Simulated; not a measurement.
The numbers below are computed, except where a source is named.
All-electron atom: Cm V in [Hg] 5f6 6p5 6d1 (not the ground configuration). Code: a radial shooting solver on a logarithmic mesh with Libxc functionals. Model: scalar-relativistic Kohn-Sham, BLYP, spin-polarised, spherical densities, point nucleus; open shells are filled with parallel spins first (spin-orbit coupling, left out, can overturn this in heavy ions).

Unscreened Slater integrals over Kohn-Sham orbitals (eV). They are taken over the spin-up orbitals.

| integral | value |
|---|---|
| F0(6d,6d) | 11.380 |
| F2(6d,6d) | 6.2076 |
| F4(6d,6d) | 4.2178 |
| F0(6d,5f) | 13.727 |
| F2(6d,5f) | 4.8547 |
| F4(6d,5f) | 2.6398 |
| G1(6d,5f) | 2.4970 |
| G3(6d,5f) | 2.0129 |
| G5(6d,5f) | 1.5609 |
| F0(6d,6p) | 12.837 |
| F2(6d,6p) | 6.4235 |
| G1(6d,6p) | 7.1484 |
| G3(6d,6p) | 4.5449 |
| F0(6d,6s) | 13.432 |
| G2(6d,6s) | 3.6704 |
| F0(5f,5f) | 21.781 |
| F2(5f,5f) | 10.967 |
| F4(5f,5f) | 7.1979 |
| F6(5f,5f) | 5.2963 |
| F0(5f,6p) | 17.409 |
| F2(5f,6p) | 7.8043 |
| G2(5f,6p) | 4.9755 |
| G4(5f,6p) | 3.7373 |
| F0(5f,6s) | 19.783 |
| G3(5f,6s) | 6.2188 |
| F0(6p,6p) | 15.433 |
| F2(6p,6p) | 8.4972 |
| F0(6p,6s) | 16.731 |
| G1(6p,6s) | 10.454 |
| F0(6s,6s) | 18.625 |

Derived for the open shells (J is the average intra-shell exchange parameter used in DFT+U). 5f: F4/F2 = 0.656, F6/F2 = 0.483, J = (286 F2 + 195 F4 + 250 F6)/6435 = 0.9113 eV. 6p: J = F2/5 = 1.699 eV. 6d: Racah B = F2/49 - 5 F4/441 = 0.07887 eV, C = 35 F4/441 = 0.3347 eV, C/B = 4.24, F4/F2 = 0.679, J = (F2 + F4)/14 = 0.7447 eV.

Run time: the run behind this took 0.39 s of wall time on one thread (processor not recorded).
